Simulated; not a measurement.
Consider the redistribution: `C[S][AlH][CH2]F` + `[CH3][GeH]([F])[F]` → `C[S][AlH][F]` + `[CH3][GeH]([F])[CH2]F`.

Calculated with an electronic-structure code (gas phase, PBE0-D4/def2-TZVP geometries, no zero-point term in ΔE). CCSD(T)/CBS adds triple-zeta CCSD(T) − MP2 to the extrapolated MP2 energy (def2 sets, frozen cores). This one scheme is used for every species. For Ge outer-core shells are correlated without core-valence functions, which leaves a few kJ/mol of doubt a bond. Scalar relativity is left out up to krypton. One conformer a species, not always the lowest.

```tsv
level	ΔE (kJ/mol)
HF/def2-TZVPP	-99.4
MP2/CBS(def2)	-112.2
```

What does CCSD(T)/CBS give? (An estimate is asked.)

The calculation gave: -108.2 kJ/mol. The listed levels differ from it by 8.8, -4.0 kJ/mol.

Largest T1 diagnostic among the species: 0.012.

In def2-TZVPP, CCSD(T) changes the Hartree–Fock value by −6.9 kJ/mol (the triples alone add +0.8 kJ/mol) and MP2 changes it by −10.9 kJ/mol.

CCSD(T)/CBS has its own doubt, a few kJ/mol and more with outer-core shells, so smaller differences from it don't rank the levels.

Wall-clock times of runs on species here: CCSD(T)/def2-TZVPP single point (4 runs), 1.7 s to 6.8 min each. They ran on 2 to 4 threads of Arm Neoverse V1 or Arm Neoverse V2 (where recorded), plus one NVIDIA H100 GPU for one of the runs. Some shared hosts and GPUs; development build.
